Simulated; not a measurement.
Db XXVI, configuration [Xe] 4f14 5d(3/2: 3, 5/2: 6) 5f(5/2: 1, 7/2: 0) 6s2 (not the ground configuration). Method: Dirac Kohn-Sham, PBE, spin-unpolarised, spherical densities, finite nucleus; Fermi nuclear charge, rms radius 5.96 fm (estimated from 0.836 A^(1/3) + 0.57 fm); computed with a radial shooting solver on a logarithmic mesh with Libxc functionals.

Unscreened Slater integrals over Kohn-Sham orbitals (eV). Large and small components are both included. Empty in this configuration: 5f7/2.

integral,value
"F0(5f5/2,5f5/2)",36.173
"F2(5f5/2,5f5/2)",18.825
"F4(5f5/2,5f5/2)",12.825
"F0(5f5/2,6s1/2)",30.186
"G3(5f5/2,6s1/2)",6.6081
"F0(5f5/2,5d5/2)",37.446
"F2(5f5/2,5d5/2)",19.505
"F4(5f5/2,5d5/2)",13.319
"G1(5f5/2,5d5/2)",24.140
"G3(5f5/2,5d5/2)",15.514
"G5(5f5/2,5d5/2)",11.333
"F0(5f5/2,5d3/2)",37.950
"F2(5f5/2,5d3/2)",19.652
"G1(5f5/2,5d3/2)",24.395
"G3(5f5/2,5d3/2)",15.600
"F0(5f5/2,5f7/2)",35.951
"F2(5f5/2,5f7/2)",18.716
"F4(5f5/2,5f7/2)",12.752
"G2(5f5/2,5f7/2)",18.657
"G4(5f5/2,5f7/2)",12.718
"G6(5f5/2,5f7/2)",9.5834
"F0(6s1/2,6s1/2)",27.118
"F0(6s1/2,5d5/2)",30.835
"G2(6s1/2,5d5/2)",5.6332
"F0(6s1/2,5d3/2)",31.073
"G2(6s1/2,5d3/2)",5.0649
"F0(6s1/2,5f7/2)",30.077
"G3(6s1/2,5f7/2)",6.8086
"F0(5d5/2,5d5/2)",38.943
"F2(5d5/2,5d5/2)",20.635
"F4(5d5/2,5d5/2)",14.264
"F0(5d5/2,5d3/2)",39.520
"F2(5d5/2,5d3/2)",20.892
"G2(5d5/2,5d3/2)",20.774
"G4(5d5/2,5d3/2)",14.366
"F0(5d5/2,5f7/2)",37.195
"F2(5d5/2,5f7/2)",19.351
"F4(5d5/2,5f7/2)",13.206
"G1(5d5/2,5f7/2)",24.003
"G3(5d5/2,5f7/2)",15.404
"G5(5d5/2,5f7/2)",11.249
"F0(5d3/2,5d3/2)",40.138
"F2(5d3/2,5d3/2)",21.230
"F0(5d3/2,5f7/2)",37.685
"F2(5d3/2,5f7/2)",19.472
"G3(5d3/2,5f7/2)",15.385
"G5(5d3/2,5f7/2)",11.221
"F0(5f7/2,5f7/2)",35.734
"F2(5f7/2,5f7/2)",18.618
"F4(5f7/2,5f7/2)",12.690
"F6(5f7/2,5f7/2)",9.5630

The calculation behind this took 0.2 s of wall time on one thread (processor not recorded).
